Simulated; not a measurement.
Nudged elastic band run: FH8NSi2

input.yaml

```yaml
crystal:
  periodic: [false, false, false]
  atoms:
    - { symbol: Si, position_ang: [0.410111, 0.042434, -0.200784] }
    - { symbol: F, position_ang: [0.546517, -0.928576, 1.094832] }
    - { symbol: H, position_ang: [1.753864, 0.053639, -0.843585] }
    - { symbol: H, position_ang: [0.075386, 1.425107, 0.208977] }
    - { symbol: H, position_ang: [-0.566064, -0.508925, -1.169628] }
    - { symbol: "N", position_ang: [-2.222486, -0.223564, 1.378051] }
    - { symbol: H, position_ang: [-2.876897, -0.846817, 0.916963] }
    - { symbol: Si, position_ang: [-2.854136, 1.204198, 2.152393] }
    - { symbol: H, position_ang: [-3.722451, 0.980715, 3.348998] }
    - { symbol: H, position_ang: [-1.695027, 2.025748, 2.586418] }
    - { symbol: H, position_ang: [-3.666447, 1.941641, 1.148996] }
    - { symbol: H, position_ang: [-1.520569, -0.765501, 1.870668] }
basis:
  gaussian: { orbitals: "6-31G*" }
hamiltonian:
  xc: b3lyp
  dispersion: d4
neb:
  order_check: false
  images: 7
  f_tol: 0.05
  max_iterations: 60
  final_atoms:
    - { symbol: Si, position_ang: [-0.45146025, 0.34563443, -0.30252777] }
    - { symbol: F, position_ang: [-0.40575608, -1.41462443, 2.47684845] }
    - { symbol: H, position_ang: [0.59970954, 0.9997886, 0.50688018] }
    - { symbol: H, position_ang: [-0.79596728, 1.21813996, -1.46113944] }
    - { symbol: H, position_ang: [0.01474364, -0.96377709, -0.82287763] }
    - { symbol: "N", position_ang: [-1.83306592, 0.06228326, 0.76468165] }
    - { symbol: H, position_ang: [-2.60207662, -0.4342083, 0.31579688] }
    - { symbol: Si, position_ang: [-2.35322703, 1.18764894, 2.02683909] }
    - { symbol: H, position_ang: [-3.09828244, 0.43005949, 3.06169314] }
    - { symbol: H, position_ang: [-1.13129214, 1.79768426, 2.59413645] }
    - { symbol: H, position_ang: [-3.24135075, 2.26075332, 1.49737504] }
    - { symbol: H, position_ang: [-1.04017368, -1.08928343, 1.83459296] }
  initial_path:
    images:
      - { positions_ang: [[0.410111, 0.042434, -0.200784], [0.546517, -0.928576, 1.094832], [1.753864, 0.053639, -0.843585], [0.075386, 1.425107, 0.208977], [-0.566064, -0.508925, -1.169628], [-2.222486, -0.223564, 1.378051], [-2.876897, -0.846817, 0.916963], [-2.854136, 1.204198, 2.152393], [-3.722451, 0.980715, 3.348998], [-1.695027, 2.025748, 2.586418], [-3.666447, 1.941641, 1.148996], [-1.520569, -0.765501, 1.870668]] }
      - { positions_ang: [[0.31083183, 0.03128314, -0.14608859], [0.40048798, -0.71864222, 1.30997403], [1.66568778, 0.03265774, -0.74115412], [-0.09836114, 1.37729889, 0.04921316], [-0.60033199, -0.66793952, -1.01189102], [-2.17044406, -0.1574758, 1.19263184], [-2.84325557, -0.76449132, 0.71408096], [-2.76681362, 1.1622212, 2.1339918], [-3.59862085, 0.78431715, 3.26893441], [-1.59963469, 1.91501721, 2.62024758], [-3.59186774, 1.98894226, 1.27294546], [-1.44587692, -0.58308973, 1.8294135]] }
      - { positions_ang: [[0.21155267, 0.02013229, -0.09139319], [0.25445897, -0.50870844, 1.52511605], [1.57751156, 0.01167648, -0.63872324], [-0.27210829, 1.32949079, -0.11055067], [-0.63459998, -0.82695403, -0.85415404], [-2.11840212, -0.09138761, 1.00721268], [-2.80961414, -0.68216564, 0.51119891], [-2.67949125, 1.1202444, 2.1155906], [-3.47479071, 0.58791929, 3.18887082], [-1.50424238, 1.80428643, 2.65407716], [-3.51728848, 2.03624351, 1.39689492], [-1.37118484, -0.40067846, 1.788159]] }
      - { positions_ang: [[0.1122735, 0.00898143, -0.03669778], [0.10842995, -0.29877466, 1.74025808], [1.48933534, -0.00930478, -0.53629235], [-0.44585543, 1.28168268, -0.27031451], [-0.66886797, -0.98596855, -0.69641706], [-2.06636018, -0.02529941, 0.82179353], [-2.77597272, -0.59983996, 0.30831687], [-2.59216887, 1.07826759, 2.09718939], [-3.35096056, 0.39152144, 3.10880722], [-1.40885007, 1.69355564, 2.68790674], [-3.44270922, 2.08354477, 1.52084438], [-1.29649277, -0.2182672, 1.74690449]] }
      - { positions_ang: [[0.01299433, -0.00216943, 0.01799763], [-0.03759906, -0.08884088, 1.95540011], [1.40115912, -0.03028603, -0.43386147], [-0.61960258, 1.23387457, -0.43007834], [-0.70313596, -1.14498307, -0.53868009], [-2.01431825, 0.04078879, 0.63637437], [-2.74233129, -0.51751428, 0.10543482], [-2.5048465, 1.03629079, 2.07878819], [-3.22713041, 0.19512358, 3.02874363], [-1.31345777, 1.58282486, 2.72173632], [-3.36812997, 2.13084603, 1.64479384], [-1.22180069, -0.03585593, 1.70564999]] }
      - { positions_ang: [[-0.10311931, 0.08478154, -0.06213372], [-0.12963831, -0.42028677, 2.08576219], [1.20079673, 0.22723262, -0.19867606], [-0.66369375, 1.22994092, -0.68784362], [-0.52366606, -1.09968157, -0.60972947], [-1.96900516, 0.04616241, 0.66845119], [-2.70726762, -0.49668779, 0.15802534], [-2.46694163, 1.07413033, 2.06580092], [-3.19491842, 0.25385756, 3.03698101], [-1.26791636, 1.63653971, 2.68983635], [-3.33643516, 2.16332285, 1.60793914], [-1.17639394, -0.2992128, 1.73788573]] }
      - { positions_ang: [[-0.21923296, 0.1717325, -0.14226507], [-0.22167757, -0.75173266, 2.21612428], [1.00043433, 0.48475128, 0.03650935], [-0.70778493, 1.22600727, -0.94560889], [-0.34419616, -1.05438008, -0.68077886], [-1.92369208, 0.05153602, 0.70052801], [-2.67220396, -0.47586129, 0.21061585], [-2.42903676, 1.11196986, 2.05281364], [-3.16270642, 0.31259154, 3.04521838], [-1.22237495, 1.69025456, 2.65793639], [-3.30474036, 2.19579968, 1.57108444], [-1.13098718, -0.56256968, 1.77012148]] }
      - { positions_ang: [[-0.33534661, 0.25868347, -0.22239642], [-0.31371682, -1.08317854, 2.34648637], [0.80007194, 0.74226994, 0.27169477], [-0.7518761, 1.22207361, -1.20337417], [-0.16472626, -1.00907859, -0.75182824], [-1.878379, 0.05690964, 0.73260483], [-2.63714029, -0.4550348, 0.26320637], [-2.39113189, 1.1498094, 2.03982637], [-3.13049443, 0.37132551, 3.05345576], [-1.17683354, 1.74396941, 2.62603642], [-3.27304556, 2.2282765, 1.53422974], [-1.08558043, -0.82592656, 1.80235722]] }
      - { positions_ang: [[-0.45146025, 0.34563443, -0.30252777], [-0.40575608, -1.41462443, 2.47684845], [0.59970954, 0.9997886, 0.50688018], [-0.79596728, 1.21813996, -1.46113944], [0.01474364, -0.96377709, -0.82287763], [-1.83306592, 0.06228326, 0.76468165], [-2.60207662, -0.4342083, 0.31579688], [-2.35322703, 1.18764894, 2.02683909], [-3.09828244, 0.43005949, 3.06169314], [-1.13129214, 1.79768426, 2.59413645], [-3.24135075, 2.26075332, 1.49737504], [-1.04017368, -1.08928343, 1.83459296]] }
```

Command:

```bash
$ dft run input.yaml --threads 2 --pin off --max-ram 3072MiB --backend cpu --events-out ev --progress --plain --runs-dir out
```

Output, in part (warnings, iteration lines, the closing report on the highest movable image, with atoms numbered from 0):

```
NEB end point (image 0): max|allowed force component| = 1.675e-2 eV/Å (the criterion of neb.relax_end_points is 1.000e-2)
NEB end point (image 8): max|allowed force component| = 2.062e-2 eV/Å (the criterion of neb.relax_end_points is 1.000e-2)
NEB iter   1: max|band force component| = 7.193e0 eV/Å  barrier→ = 4.7534 eV  barrier← = 3.9795 eV  Δτ_max = 0.2000 Å  (217 SCF iters)
NEB iter   2: max|band force component| = 2.831e0 eV/Å  barrier→ = 2.9888 eV  barrier← = 2.2149 eV  Δτ_max = 0.2000 Å  (194 SCF iters)
NEB iter   3: max|band force component| = 4.050e0 eV/Å  barrier→ = 1.9796 eV  barrier← = 1.2057 eV  Δτ_max = 0.1003 Å  (191 SCF iters)
NEB iter   4: max|band force component| = 1.488e0 eV/Å  barrier→ = 1.8400 eV  barrier← = 1.0661 eV  Δτ_max = 0.2000 Å  (179 SCF iters)
NEB iter   5: max|band force component| = 1.467e0 eV/Å  barrier→ = 1.7090 eV  barrier← = 0.9351 eV  Δτ_max = 0.2000 Å  (177 SCF iters)
NEB iter   6: max|band force component| = 8.136e-1 eV/Å  barrier→ = 1.6201 eV  barrier← = 0.8462 eV  Δτ_max = 0.2000 Å  (178 SCF iters)
NEB iter   7: max|band force component| = 5.568e-1 eV/Å  barrier→ = 1.5772 eV  barrier← = 0.8033 eV  Δτ_max = 0.1988 Å  (178 SCF iters)
NEB iter   8: max|band force component| = 5.040e-1 eV/Å  barrier→ = 1.4881 eV  barrier← = 0.7142 eV  Δτ_max = 0.1976 Å  (176 SCF iters)
NEB iter   9: max|band force component| = 1.025e0 eV/Å  barrier→ = 1.3535 eV  barrier← = 0.5796 eV  Δτ_max = 0.1009 Å  (175 SCF iters)
NEB iter  10: max|band force component| = 7.152e-1 eV/Å  barrier→ = 1.2277 eV  barrier← = 0.4538 eV  Δτ_max = 0.0993 Å  (168 SCF iters)
NEB iter  11: max|band force component| = 6.043e-1 eV/Å  barrier→ = 1.1416 eV  barrier← = 0.3677 eV  CI = image 5  Δτ_max = 0.2000 Å  (168 SCF iters)
NEB iter  12: max|band force component| = 5.401e-1 eV/Å  barrier→ = 1.4565 eV  barrier← = 0.6826 eV  CI = image 5  Δτ_max = 0.1008 Å  (173 SCF iters)
NEB iter  13: max|band force component| = 3.171e-1 eV/Å  barrier→ = 1.4705 eV  barrier← = 0.6966 eV  CI = image 5  Δτ_max = 0.1018 Å  (168 SCF iters)
NEB iter  14: max|band force component| = 1.624e-1 eV/Å  barrier→ = 1.4602 eV  barrier← = 0.6863 eV  CI = image 5  Δτ_max = 0.0471 Å  (168 SCF iters)
NEB iter  15: max|band force component| = 1.238e-1 eV/Å  barrier→ = 1.4581 eV  barrier← = 0.6842 eV  CI = image 5  Δτ_max = 0.0584 Å  (166 SCF iters)
NEB iter  16: max|band force component| = 2.609e-1 eV/Å  barrier→ = 1.4567 eV  barrier← = 0.6828 eV  CI = image 5  Δτ_max = 0.0289 Å  (156 SCF iters)
NEB iter  17: max|band force component| = 1.512e-1 eV/Å  barrier→ = 1.4558 eV  barrier← = 0.6819 eV  CI = image 5  Δτ_max = 0.0290 Å  (157 SCF iters)
NEB iter  18: max|band force component| = 6.045e-2 eV/Å  barrier→ = 1.4551 eV  barrier← = 0.6812 eV  CI = image 5  Δτ_max = 0.0334 Å  (156 SCF iters)
NEB iter  19: max|band force component| = 4.095e-2 eV/Å  barrier→ = 1.4544 eV  barrier← = 0.6805 eV  CI = image 5  Δτ_max = 0.0259 Å  (309 SCF iters)
NEB iter  20: max|band force component| = 4.333e-2 eV/Å  barrier→ = 1.4538 eV  barrier← = 0.6799 eV  CI = image 5  Δτ_max = 0.0000 Å  (49 SCF iters)
Total energy: -20093.06329438 eV, -738.4064565010 hartree
Atom 0 at    -0.372952     0.124358    -0.053788 Å, force     0.008025    -0.007237     0.002949 eV/Å
Atom 1 at     0.083699    -1.198288     1.490504 Å, force     0.018129     0.002120     0.000156 eV/Å
Atom 2 at     0.704155     0.965125     0.513963 Å, force    -0.008337    -0.007179    -0.005958 eV/Å
Atom 3 at    -1.030472     1.083630    -1.019206 Å, force    -0.008174     0.009335     0.003209 eV/Å
Atom 4 at    -0.067999    -1.019192    -0.943051 Å, force     0.002949    -0.003336     0.010389 eV/Å
Atom 5 at    -1.866129    -0.119447     1.084810 Å, force     0.017069    -0.025378    -0.025285 eV/Å
Atom 6 at    -2.629015    -0.580399     0.585844 Å, force    -0.011863     0.019384     0.004299 eV/Å
Atom 7 at    -2.415174     1.244002     2.100339 Å, force    -0.005580     0.005032     0.009333 eV/Å
Atom 8 at    -3.391264     0.730495     3.092608 Å, force     0.001006    -0.000970    -0.001817 eV/Å
Atom 9 at    -1.209499     1.775486     2.771506 Å, force    -0.002183    -0.001203     0.000053 eV/Å
Atom 10 at    -3.056816     2.288551     1.265227 Å, force     0.001841    -0.001367     0.000409 eV/Å
Atom 11 at    -1.086733    -0.894222     1.603544 Å, force    -0.012883     0.010800     0.002262 eV/Å
Dipole moment:    -0.675437     0.188955     0.076268 e Å
```

The run converged. The band force fell under the threshold earlier too, but the program's further tests of the path sent the band on. A vibrational analysis at the climbing image gives one clearly imaginary mode, 716i cm⁻¹: a first-order saddle point. The orbitals stay closed-shell, which can raise the energy where a bond breaks towards radicals; this wasn't checked here.

Final band (atoms are numbered from 1 in the order of the input):

```csv
image,path coordinate (Å),energy (eV),Si1–F2 (Å),N6–H12 (Å),Si1–N6 (Å)
0,0.00,0.00,1.62,1.01,3.08
1,0.89,0.00,1.62,1.01,3.05
2,1.77,0.04,1.62,1.01,2.97
3,2.66,0.36,1.63,1.01,2.70
4,3.55,0.80,1.69,1.02,2.18
5,4.43,1.45,2.08,1.22,1.89
6,5.04,0.97,2.64,1.61,1.80
7,5.65,0.80,3.13,1.74,1.77
8,6.26,0.77,3.29,1.76,1.77
```

Run time: 5.5 min on 2 threads of Arm Neoverse V1 (shared host), peak memory 0.18 GiB.
